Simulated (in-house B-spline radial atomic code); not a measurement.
## No⁸¹⁺: [Ar] 3d3

Level of theory: Dirac-Hartree-Fock, average of configuration, Fermi nucleus of rms radius 5.89892 fm; calculated with a B-spline radial code for spherical atoms.

Effective charges: Z_r = [3n² - l(l+1)]/(2<r>) from the radius, Z_e = n√(-2ε) from the energy, and Slater's rules. Values are occupation-weighted means over j. An effective charge above Z reflects the relativistic contraction of the inner shells.

```json
{"shell": "1s", "electrons": "2", "ε (eV)": "-157550", "<r> (bohr)": "0.01162", "Z_r": "129.12", "Z_e": "107.61", "Slater": "101.70"}
{"shell": "2s", "electrons": "2", "ε (eV)": "-36413", "<r> (bohr)": "0.04754", "Z_r": "126.22", "Z_e": "103.47", "Slater": "97.85"}
{"shell": "2p", "electrons": "6", "ε (eV)": "-31122", "<r> (bohr)": "0.04546", "Z_r": "109.99", "Z_e": "95.65", "Slater": "97.85"}
{"shell": "3s", "electrons": "2", "ε (eV)": "-13986", "<r> (bohr)": "0.1202", "Z_r": "112.31", "Z_e": "96.18", "Slater": "90.75"}
{"shell": "3p", "electrons": "6", "ε (eV)": "-12454", "<r> (bohr)": "0.1236", "Z_r": "101.14", "Z_e": "90.76", "Slater": "90.75"}
{"shell": "3d", "electrons": "3", "ε (eV)": "-11228", "<r> (bohr)": "0.1131", "Z_r": "92.85", "Z_e": "86.18", "Slater": "83.30"}
```

The least bound orbital is 3d5/2 at -11090 eV, while the most diffuse is 3p3/2 (<r> = 0.1295 bohr against 0.1151 bohr): energy order and size order differ.

Spin-orbit splittings of the orbital energies (j = l + 1/2 above j = l - 1/2 when positive): 2p 6573 eV, 3p 1728 eV, 3d 339.6 eV.

For the 1s electron the small component carries 16.3 % of the norm, the zero-frequency Breit interaction raises the level by 729.4 eV, self-energy by 541.4 eV, and vacuum polarisation lowers it by 159.3 eV.

The density falls to 0.001 bohr⁻³ at 0.4278 bohr; Σ<r²> = 0.20642 bohr² gives, by the non-relativistic formula and without the paramagnetism of open shells, a Langevin diamagnetic susceptibility of -0.1635×10⁻⁶ cm³/mol.

A run of the calculation behind this took 0.65 s on one thread (processor not recorded).
